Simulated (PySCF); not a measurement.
**Distorted geometries of [Dy(HCOO)]2+**

[Dy(HCOO)]2+ (singlet in the valence; each metal's 4f electrons, 9 of them, lie in its core potential, out of spins and levels). PySCF 2.14.0, RKS r2SCAN, Dy lcecp-1-SVP with ECP55, O def2-SVP, C def2-SVP, H def2-SVP; non-relativistic Hamiltonian with scalar-relativistic core potentials where named; density fitting; no spin-orbit coupling. Relaxed geometry:

```xyz
5

Dy    0.0000    0.0000   -0.2572
O     1.0899    0.0000    1.5710
O    -1.0899    0.0000    1.5710
C     0.0000    0.0000    2.2593
H     0.0000    0.0000    3.3675
```

Order these distorted geometries by energy above the relaxed one, lowest first.
A.
```xyz
5

Dy   -0.0520   -0.0715   -0.2235
O     1.0883    0.0288    1.5239
O    -0.9789   -0.0269    1.5931
C    -0.0048    0.0405    2.2772
H    -0.0527    0.0292    3.3409
```
B.
```xyz
5

Dy    0.0763    0.1418   -0.2713
O     0.9611   -0.1998    1.3477
O    -0.9782    0.0912    1.8352
C    -0.0316   -0.0422    2.0422
H    -0.0276    0.0090    3.5578
```
C.
```xyz
5

Dy   -0.0368   -0.0604   -0.2471
O     1.0759    0.0096    1.5962
O    -1.0343   -0.0776    1.5437
C     0.0500    0.0409    2.3057
H    -0.0548    0.0875    3.3130
```

C (0.33 eV), A (0.54 eV), B (7.62 eV).

Which forces (eV/Å) act in the one that lies 0.33 eV up?


```
Dy   0.12 -0.07 -0.47
O    2.33  0.32  0.32
O   -0.68  0.26  1.27
C   -1.78 -0.88 -5.26
H    0.02  0.36  4.15
```
Forces carry noise of the integration grid, about 0.01 to 0.03 eV/Å.

No frequency check is given that shows the relaxed geometry to be a minimum. An lcecp potential fixes the number of 4f electrons, so in runs with it no electron can move into or out of that shell.

Run times: 4 timed runs behind this (inputs of 5 atoms) took 3.6 to 22 s of wall time each, on 2 threads of Arm Neoverse V1. The hosts were shared with other jobs, which can slow a run.
